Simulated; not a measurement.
A geometry optimisation was started from the structure below. F2H4OSi2 (intended: SMILES F[SiH2]O[SiH2]F), flat 2D drawing with 0.05 A of noise.

```xyz
9

F      3.0383     0.6939     0.0580
Si     1.5285    -0.1213    -0.0830
O     -0.1025    -0.8509     0.0845
Si    -1.5029    -0.0711     0.0433
F     -2.9740     0.8048    -0.0981
H      0.7415     1.1752     0.0636
H      2.2490    -1.3763    -0.0267
H     -0.7383     1.1383    -0.0131
H     -2.2395    -1.3926    -0.0285
```
Charge 0, spin multiplicity 1.

Calculation: PBE0/def2-TZVP, restricted.

After 19 energy evaluations the energy has fallen by 126.6 kcal/mol and the intended bonds are there. The end point (C2): probably a shallow saddle point (19i cm⁻¹; another run reaches a lower structure with the same bonds).

Final geometry:
Bonds (Å): F1–Si2 1.592, Si2–O3 1.622, Si2–H6 1.478, Si2–H7 1.475, O3–Si4 1.622, Si4–F5 1.592, Si4–H8 1.478, Si4–H9 1.475; angles (°): F1–Si2–O3 108.7, F1–Si2–H6 107.4, F1–Si2–H7 107.9, O3–Si2–H6 110.6, O3–Si2–H7 108.7, H6–Si2–H7 113.4, Si2–O3–Si4 153.3, O3–Si4–F5 108.7, O3–Si4–H8 110.5, O3–Si4–H9 108.7, F5–Si4–H8 107.4, F5–Si4–H9 107.8, H8–Si4–H9 113.4.

Another start of this set ends 0.17 kcal/mol lower at this level (same bonds; that end against this one: another conformation, F–Si–O–Si torsions 49° against 84°). Bonds are judged by distance (1.2 times the sum of covalent radii, 1.32 for bridging hydrogen, 1.5 where pieces are held stiffly; atoms across a flat four-ring of two O, N, S or halogen bridges, and doubly bridged s-block atoms, are not joined).
